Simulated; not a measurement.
Rf II, 103 electrons, occupied as [Rn] 5f14 6d1 7s2 (the NIST ground configuration). Calculated with a radial shooting solver on a logarithmic mesh with Libxc functionals: Dirac Kohn-Sham, BLYP, spin-unpolarised, spherical densities, finite nucleus; open shells are shared between the two j in proportion to 2j + 1; Fermi nuclear charge, rms radius 5.95 fm (estimated from 0.836 A^(1/3) + 0.57 fm).

Normalised radial functions P(r) = r R(r) (large component), r in bohr:

```
   r/bohr * 6p1/2, o 6d3/2 (the largest magnitude, 1.02, reaches the edge; | marks zero, & curves that meet)
 0.001245                             o*
 0.001701                             o*
 0.002343                             o*
 0.003201                             o *
 0.004373                             o *
 0.005974                             o  *
 0.008228                             o   *
  0.01124                             o    *
  0.01536                             o    *
  0.02115                             |o   *
  0.02889                             | o *
  0.03947                             |* o
  0.05435                         *   |   o
  0.07425                     *       |   o
   0.1014                        *    | o
   0.1386                            o|  *
   0.1908                        o    |         *
   0.2607                         o   |    *
   0.3562                   *         | o
   0.4905               *             |       o
   0.6701                             |   * o
   0.9155                         o   |                       *
    1.261               o             |                          *
    1.722          o                  |                *
    2.353            o                |     *
    3.215                 o           |*
    4.427                       o     *
    6.048                           o *
    8.262                             &
```

6p1/2: eigenvalue -57.611 eV, 4 radial nodes at r = 0.0418, 0.126, 0.289, 0.635 bohr, <r> = 1.26 bohr, 90 % of the charge inside 1.81 bohr. 6d3/2: eigenvalue -9.991 eV, 3 radial nodes at r = 0.128, 0.333, 0.818 bohr, <r> = 2.36 bohr, 90 % of the charge inside 3.67 bohr.

The run behind this took 0.2 s on one thread (processor not recorded).
